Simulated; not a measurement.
Calculated with an electronic-structure code (gas phase, PBE0-D4/def2-TZVP geometries, no zero-point term in ΔE). CCSD(T)/CBS adds triple-zeta CCSD(T) − MP2 to the extrapolated MP2 energy (def2 sets, frozen cores). This one scheme is used for every species. Double bonds are as drawn, so ΔE can hold a change between cis and trans. DFT in def2-TZVPP. B3LYP here is the variant with VWN-RPA as its local correlation; programs differ in this. One conformer a species, not always the lowest.

Reaction (formal exchange of groups at the Si–C bond): `F/C=C(\[SiH3])S` + `O=COCF` → `O=COC(F)[SiH3]` + `F/C=C\S`

`F/C=C(\[SiH3])S`:

Z-matrix (Å, degrees):
```
Si
C 1 1.878
H 1 1.483 2 110.2
H 1 1.483 2 110.2 3 -121.3
H 1 1.485 2 107.2 3 119.3
C 2 1.325 1 120.3 3 62.3
S 2 1.753 1 116.1 3 -117.6
F 6 1.344 2 120.5 1 -0.0
H 6 1.085 2 127.5 1 -180.0
H 7 1.346 2 98.1 1 179.2
```

`O=COCF`:

Cartesian coordinates in Å:
```
O -1.006 1.163 0.941
C -1.277 0.268 0.205
O -0.393 -0.492 -0.475
C 0.964 -0.218 -0.255
F 1.394 -0.917 0.829
H -2.293 -0.070 -0.041
H 1.117 0.845 -0.066
H 1.494 -0.578 -1.137
```

`O=COC(F)[SiH3]`:

Cartesian coordinates in Å:
```
O 2.250 -0.303 -1.456
C 1.165 0.020 -1.823
O 0.044 0.035 -1.070
C 0.165 -0.422 0.260
F -0.027 -1.786 0.262
Si -1.183 0.425 1.317
H 0.912 0.369 -2.834
H 1.186 -0.244 0.608
H -1.086 -0.112 2.696
H -2.510 0.131 0.726
H -0.916 1.885 1.314
```

`F/C=C\S`:

Z-matrix (Å, degrees):
```
C
C 1 1.323
F 1 1.340 2 122.0
H 1 1.082 2 124.9 3 -180.0
S 2 1.741 1 127.4 3 -0.0
H 2 1.082 1 118.0 3 180.0
H 5 1.342 2 96.5 1 0.0
```

| level | ΔE (kcal/mol) |
| --- | --- |
| PBE-D4 | 5.1 |
| r2SCAN-D4 | 5.4 |
| B3LYP-D4 | 5.3 |
| ωB97X-V | 5.3 |
| ωB97M-V | 5.4 |
| MP2/def2-TZVPP | 7.5 |
| MP2/def2-QZVPP | 7.1 |
| MP2/CBS(def2) | 7.0 |

(1) What does CCSD(T)/CBS give? (Estimate.)

Largest T1 diagnostic among the species: 0.015.

Results:

(1) The program gave: +5.9 kcal/mol. The listed levels differ from it by -0.8, -0.5, -0.6, -0.6, -0.5, 1.6, 1.2, 1.1 kcal/mol.

From PBE to PBE0 (25 % exact exchange), in def2-TZVPP and without D4, ΔE moves by +0.8 kcal/mol. The D4 term adds +0.8 kcal/mol with B3LYP and +0.4 kcal/mol with PBE0; it sums over pairs of atoms, weighted by their polarisabilities, and B3LYP, whose exchange is more repulsive, gets the larger term.

CCSD(T)/CBS has its own doubt, a few kJ/mol and more with outer-core shells, so smaller differences from it don't rank the levels.

Wall-clock times of runs on species here (7 to 11 atoms): PBE-D4/def2-TZVPP single point (4 runs), 1.8 to 2.9 s each on 2 to 4 threads; B3LYP-D4/def2-TZVPP single point (4 runs), 2.5 to 5.5 s each on 2 to 4 threads; wB97X-V/def2-TZVPP single point (4 runs), 5 to 9 s each on 2 to 4 threads; CCSD(T)/def2-QZVPP single point, 16 s on one NVIDIA H100 GPU, with 2 threads; PBE0-D4/def2-TZVP relaxation (4 runs), 15 to 60 s each on 2 to 4 threads, plus one NVIDIA H100 GPU for one of the runs; CCSD(T)/def2-TZVPP single point (4 runs), 9 s to 5.2 min each on 2 to 4 threads, plus one NVIDIA H100 GPU for one of the runs. They ran on various AMD EPYC and Arm Neoverse processors. The hosts and some GPUs were shared with other jobs. The program was a development build.
